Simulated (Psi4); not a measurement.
HLiO, charge +1, doublet, geometry from GFN2-xTB (such geometries of metal compounds can be far from the true shape) (a state made from the parent by changing its charge; the spin is typed, not shown lowest).

Here is a job for Psi4.
```
memory 2 GB

molecule mol {
1 2
Li   -0.000000   -0.000000   -1.424943
O     0.000000    0.000000    0.366629
H     0.000000    0.000000    1.341793
}

set {
  basis def2-svp
  reference uks
  scf_type pk
  puream true
  d_convergence 1e-8
  dft_radial_points 99
  dft_spherical_points 590
}

energy('pbe')
print_variables()
```

What does this run give for the <S^2>, total energy?


The <S^2> comes out as 0.752 and the total energy is -82.880254 Ha.

These values belong to the state on which the SCF converged, which isn't shown to be the lowest.
